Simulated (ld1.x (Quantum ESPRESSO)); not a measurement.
Pseudopotential generation for vanadium: PAW, PBEsol, scalar-relativistic.

ld1.x (Quantum ESPRESSO) 7.5 input, shortened:

```
&input
   title='V', zed=23., rel=1, dft='PBESOL', iswitch=3,
   config='[Ar] 3d3 4s2 4p0'
 /
 &inputp
   pseudotype=3, lpaw=.true., tm=.true., lloc=-2, rcloc=1.20,
   nlcc=.true., new_core_ps=.true., rcore=1.15,
   which_augfun='PSQ', rmatch_augfun_nc=.true.
 /
6
3S  1  0   2.00   0.00  1.55  1.85  0.0
4S  2  0   2.00   0.00  1.55  1.85  0.0
3P  2  1   6.00   0.00  1.40  1.60  0.0
4P  3  1   0.00   0.00  1.40  1.60  0.0
3D  3  2   3.00   0.00  2.20  2.45  0.0
3D  3  2   0.00   0.45  2.20  2.45  0.0
 &test
   configts(1)='3s2 3p6 3d3 4s2 4p0'
 /
```

All-electron outer shells of the reference configuration (PBEsol, scalar-relativistic, ld1.x):

```json
{"shell": "2s", "level (eV)": "-601.89", "outermost node (bohr)": "0.09", "outermost maximum (bohr)": "0.26"}
{"shell": "2p", "level (eV)": "-502.79", "outermost node (bohr)": "–", "outermost maximum (bohr)": "0.21"}
{"shell": "3s", "level (eV)": "-70.03", "outermost node (bohr)": "0.38", "outermost maximum (bohr)": "0.82"}
{"shell": "3p", "level (eV)": "-43.95", "outermost node (bohr)": "0.35", "outermost maximum (bohr)": "0.84"}
{"shell": "3d", "level (eV)": "-5.18", "outermost node (bohr)": "–", "outermost maximum (bohr)": "0.90"}
{"shell": "4s", "level (eV)": "-4.72", "outermost node (bohr)": "1.17", "outermost maximum (bohr)": "2.76"}
{"shell": "4p", "level (eV)": "-1.43", "outermost node (bohr)": "1.30", "outermost maximum (bohr)": "3.63"}
```

Question: Does the generator finish with these settings?

Answer: Yes, a potential is produced and its reference levels are reproduced.

Question: Estimate the cutoffs (Ry, on a coarse ladder) from which the occupation-weighted sum of valence levels, in a spherical-Bessel basis at the reference potential, stays within 10 and 1 mRy of its value at 400 Ry.

Answer: 35 Ry and 55 Ry.

Question: Does the potential have ghost states?

Answer: No extra level below or beside the all-electron valence levels (s, p, d, f tested).

Question: Is the overlap operator S = 1 + Σ q|β⟩⟨β| positive definite (Bessel basis up to 400 Ry)?

Answer: Yes: its lowest eigenvalue is 0.07 (d channel).

Its largest configuration-test error is -55 meV (3s1 3p6 3d3 4s2 4p0). 3 of 7 tests not solved or not reliable. Not counted: 3s2 3p6 3d2 4s0 4p0 (solver errors, printed error -772 eV); 3s2 3p5 3d3 4s2 4p0 (solver errors, printed error -1284 eV); 3s2 3p6 3d1 4s0 4p0 (solver errors, printed error +17.7 eV).

Run time: the run behind this needed 3.2 s (wall time) on one thread (processor not recorded).
